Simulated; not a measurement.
**Ligand exchange: GaH3 + C2H2O → GaH2(OH) + C2H2**

Species: GaH3 `[GaH3]`, singlet; C2H2O (ethynol) `C#CO`, singlet; GaH2(OH), singlet; C2H2 (acetylene) `C#C`, singlet. The partners trade H for OH: Ga–H and C–OH bonds give way to Ga–OH and C–H.

Shapes, held fixed at every level: PBE0-D4/def2-TZVP. Programs: an electronic-structure code. The zero-point and thermal change to 298 K, harmonic and unscaled (PBE0-D4/def2-TZVP), is +7.6 kJ/mol.

**Question.** Estimate ΔH(298 K) of this reaction.

**Answer.** The highest level, CCSD(T)/def2-TZVPP, gives ΔH(298 K) = -166.3 kJ/mol; the levels span -173.3 to -141.4. The column of differences is taken from that level and isn't an error. No measured value is set beside it here. Relativity is left out for Ga unless named. Correlated rows may include outer-core shells of Ga, which these sets cover unevenly. Core time is wall time times threads, on shared x86 and Arm servers, and rough.

```json
{"level": "HF/def2-TZVPP", "kind": "Hartree–Fock", "ΔH(298 K) (kJ/mol)": "-152.9", "less CCSD(T)/def2-TZVPP": "+13.4", "core time (sum over the molecules)": "–"}
{"level": "PBE-D4/def2-TZVPP", "kind": "GGA", "ΔH(298 K) (kJ/mol)": "-141.4", "less CCSD(T)/def2-TZVPP": "+24.9", "core time (sum over the molecules)": "9.1 s"}
{"level": "BHLYP-D4/def2-TZVPP", "kind": "global hybrid", "ΔH(298 K) (kJ/mol)": "-152.8", "less CCSD(T)/def2-TZVPP": "+13.5", "core time (sum over the molecules)": "7.9 s"}
{"level": "wB97X-V/def2-TZVPP", "kind": "range-separated hybrid", "ΔH(298 K) (kJ/mol)": "-151.1", "less CCSD(T)/def2-TZVPP": "+15.2", "core time (sum over the molecules)": "19 s"}
{"level": "B2PLYP/def2-TZVPP", "kind": "double hybrid", "ΔH(298 K) (kJ/mol)": "-161.9", "less CCSD(T)/def2-TZVPP": "+4.4", "core time (sum over the molecules)": "14 s"}
{"level": "MP2/def2-TZVPP", "kind": "perturbation theory", "ΔH(298 K) (kJ/mol)": "-173.3", "less CCSD(T)/def2-TZVPP": "-7.0", "core time (sum over the molecules)": "–"}
{"level": "CCSD(T)/def2-TZVPP", "kind": "coupled cluster or CI", "ΔH(298 K) (kJ/mol)": "-166.3", "less CCSD(T)/def2-TZVPP": "0.0", "core time (sum over the molecules)": "46 s"}
```

Time and hardware: 24 timed runs behind this (inputs of 4 to 5 atoms) took 0.4 to 75 s of wall time each (median 1.4 s), on 2 to 4 threads of Arm Neoverse V2 (where recorded). Among them: PBE-D4/def2-TZVPP single point (4 runs), 0.4 to 2.4 s each; BHLYP-D4/def2-TZVPP single point (4 runs), 0.4 to 1.6 s each; wB97X-V/def2-TZVPP single point (4 runs), 0.85 to 4.2 s each; CCSD(T)/def2-TZVPP single point (4 runs), 1.1 to 14 s each; PBE0-D4/def2-TZVP vibrational analysis (4 runs), 6 to 75 s each. This isn't a like-for-like benchmark. Some hosts were shared, so the times are rough. The program was a development build.
